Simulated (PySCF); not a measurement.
**How methods differ on the ionisation energy of Fr⁸³⁺**

Fr⁸³⁺ [He] 2s2 → Fr⁸⁴⁺ [He] 2s1 [2s1/2^1, M_J = 1/2], as a difference of total energies. Computed with PySCF 2.14 in an even-tempered Gaussian basis (16 s from 80 bohr⁻², ratio 2.4; 13 p from 100 bohr⁻², ratio 2.4; 5 d from 320 bohr⁻², ratio 2.6; 4 f from 490 bohr⁻², ratio 2.6), with the two-component X2C-1e Hamiltonian. Correlated levels: nothing frozen; the 22 highest virtual spinors dropped. "Screened" scales the spin-orbit matrix elements by Boettger's factors to mimic the two-electron term; Breit and QED terms are absent.

```csv
method,ionisation energy (eV)
GMP2 (spin-free),28312.6
GHF (screened spin-orbit),28308.7
GMP2 (screened spin-orbit),28315.4
```

Problem. How much does correlation contribute at GMP2 (screened spin-orbit)?

Solution. 28315.4 − (28308.7) = 6.7 eV, measured against GHF (screened spin-orbit).

For this ion Breit and QED terms and the two-electron picture change, all absent here, outweigh the correlation shift from GHF to GMP2.

For comparison: 28260 ± 190 eV (theoretical estimate listed by NIST; NIST Atomic Spectra Database, ionization energies).
